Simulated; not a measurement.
Ra2+, configuration [Hg] 6p5 7f1 (not the ground configuration).

Method: scalar-relativistic Kohn-Sham, PBE, spin-polarised, spherical densities, finite nucleus; open shells are filled with parallel spins first (spin-orbit coupling, left out, can overturn this in heavy ions); Fermi nuclear charge, rms radius 5.7211 fm; computed with a radial shooting solver on a logarithmic mesh with Libxc functionals.

Energy parts (hartree):
| part | energy |
|---|---|
| total | -24961.3254 |
| kinetic | 28826.0891 |
| electron-nucleus | -62685.9517 |
| Hartree | 9334.0184 |
| exchange-correlation | -435.4812 |

Orbitals (lengths in bohr, moments of r in powers of bohr; <r^-3> diverges for s and p1/2):
| orbital | occ. | eigenvalue (hartree) | <r^4> | <r^-3> | <r> | <1/r> |
|---|---|---|---|---|---|---|
| 1s up | 1 | -3827.138 | 2.475e-07 | - | 0.01457 | 113.5 |
| 1s down | 1 | -3827.137 | 2.475e-07 | - | 0.01457 | 113.5 |
| 2s up | 1 | -704.0737 | 0.00003462 | - | 0.06121 | 26.72 |
| 2s down | 1 | -704.0732 | 0.00003462 | - | 0.06121 | 26.72 |
| 2p up | 3 | -593.7019 | 0.00003024 | 39410 | 0.05640 | 22.83 |
| 2p down | 3 | -593.7010 | 0.00003024 | 39410 | 0.05640 | 22.83 |
| 3s up | 1 | -175.2517 | 0.001227 | - | 0.1579 | 9.882 |
| 3s down | 1 | -175.2509 | 0.001227 | - | 0.1579 | 9.882 |
| 3p up | 3 | -144.2260 | 0.001420 | 9394 | 0.1611 | 8.773 |
| 3p down | 3 | -144.2251 | 0.001420 | 9394 | 0.1611 | 8.773 |
| 3d up | 5 | -115.3694 | 0.001092 | 1084 | 0.1463 | 8.181 |
| 3d down | 5 | -115.3685 | 0.001092 | 1084 | 0.1463 | 8.181 |
| 4s up | 1 | -43.58806 | 0.02552 | - | 0.3439 | 4.293 |
| 4s down | 1 | -43.58676 | 0.02551 | - | 0.3439 | 4.293 |
| 4p up | 3 | -33.43068 | 0.03484 | 2407 | 0.3687 | 3.815 |
| 4p down | 3 | -33.42933 | 0.03484 | 2407 | 0.3687 | 3.815 |
| 4d up | 5 | -22.55593 | 0.04479 | 250.5 | 0.3842 | 3.443 |
| 4d down | 5 | -22.55443 | 0.04479 | 250.5 | 0.3842 | 3.444 |
| 4f up | 7 | -10.80271 | 0.05755 | 54.33 | 0.3876 | 3.087 |
| 4f down | 7 | -10.80105 | 0.05754 | 54.34 | 0.3876 | 3.087 |
| 5s up | 1 | -9.68265 | 0.5050 | - | 0.7317 | 1.891 |
| 5s down | 1 | -9.67895 | 0.5048 | - | 0.7317 | 1.891 |
| 5p up | 3 | -6.64852 | 0.8427 | 526.8 | 0.8252 | 1.634 |
| 5p down | 3 | -6.64481 | 0.8408 | 526.9 | 0.8250 | 1.634 |
| 5d up | 5 | -3.32272 | 1.954 | 42.41 | 0.9942 | 1.324 |
| 5d down | 5 | -3.31642 | 1.934 | 42.53 | 0.9924 | 1.326 |
| 6s up | 1 | -2.03918 | 13.10 | - | 1.649 | 0.7903 |
| 6s down | 1 | -2.01281 | 13.02 | - | 1.645 | 0.7932 |
| 6p up | 3 | -1.33369 | 28.94 | 83.01 | 1.998 | 0.6407 |
| 6p down | 2 | -1.30372 | 29.17 | 83.26 | 1.999 | 0.6408 |
| 7f up | 1 | -0.15364 | 23780 | 0.1695 | 10.80 | 0.1322 |

The highest occupied level is 7f up at -4.181 eV. Summed over all electrons, <r^2> = 183.5 bohr^2, which gives a Langevin (diamagnetic) susceptibility term of -145 x 10^-6 cm^3/mol. Spin moment in Bohr magnetons: 2. The spin density at the nucleus is -8.946 e/bohr^3 (1s -0.934, 2s 0.297, 3s 0.279, 4s 0.244, 5s 0.486, 6s -9.318). The electron density at the nucleus is 4.848e+06 e/bohr^3 (large components only). The density falls to 0.001 e/bohr^3 at r = 3.86 bohr.

The calculation behind this took 0.34 s (wall time) on one thread (processor not recorded).
